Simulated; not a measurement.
Results of a calculation; reference values are marked as such.
Species: Bk III. Configuration: [Rn] 5f9.

Level of theory: scalar-relativistic Kohn-Sham, BLYP, spin-polarised, spherical densities, finite nucleus; open shells are filled with parallel spins first (spin-orbit coupling, left out, can overturn this in heavy ions); Fermi nuclear charge, rms radius 5.82 fm (estimated from 0.836 A^(1/3) + 0.57 fm) (a radial shooting solver on a logarithmic mesh with Libxc functionals).

Energy parts (eV):
part                       energy
total                  -872094.56
kinetic                1048806.89
electron-nucleus      -2227638.36
Hartree                 320912.25
exchange-correlation    -14175.34

Orbitals (lengths in bohr, moments of r in powers of bohr; <r^-3> diverges for s and p1/2; r(max) is where P^2 peaks):
orbital  occ.  eigenvalue (eV)    r(max)  <r^-3>
1s up       1        -132082.4  0.007360       -
1s down     1        -132082.4  0.007360       -
2s up       1        -25222.91   0.04444       -
2s down     1        -25222.89   0.04444       -
2p up       3        -20556.69   0.03857   59700
2p down     3        -20556.68   0.03857   59700
3s up       1        -6485.614    0.1262       -
3s down     1        -6485.015    0.1262       -
3p up       3        -5205.998    0.1303   14790
3p down     3        -5205.366    0.1303   14790
3d up       5        -4182.202    0.1068    1562
3d down     5        -4181.704    0.1068    1562
4s up       1        -1711.924    0.2803       -
4s down     1        -1711.536    0.2803       -
4p up       3        -1294.670    0.3021    3999
4p down     3        -1294.348    0.3021    3998
4d up       5        -905.1829    0.3047   389.0
4d down     5        -904.8250    0.3047   389.0
4f up       7        -503.8781    0.2618   88.89
4f down     7        -503.3055    0.2619   88.88
5s up       1        -399.2539    0.5745       -
5s down     1        -397.3892    0.5738       -
5p up       3        -267.0943    0.6412    1001
5p down     3        -264.6925    0.6402    1008
5d up       5        -136.3297    0.7181   80.90
5d down     5        -133.4966    0.7165   81.52
5f up       7         -18.5438    0.8979   8.942
5f down     2         -15.8611    0.8979   8.648
6s up       1         -69.3237     1.210       -
6s down     1         -66.7747     1.214       -
6p up       3         -38.4316     1.465   153.2
6p down     3         -36.6032     1.478   146.1

The highest occupied level is 5f down at -15.861 eV. Summed over all electrons, <r^2> = 54.90 bohr^2, which gives a Langevin (diamagnetic) susceptibility term of -43.5 x 10^-6 cm^3/mol. Spin moment in Bohr magnetons: 5. The spin density at the nucleus is -16.34 e/bohr^3 (1s 0.03, 2s -2.47, 3s -18.01, 4s 17.18, 5s -66.23, 6s 53.16).

Run time: the calculation behind this took 0.38 s (wall time) on one thread (processor not recorded).
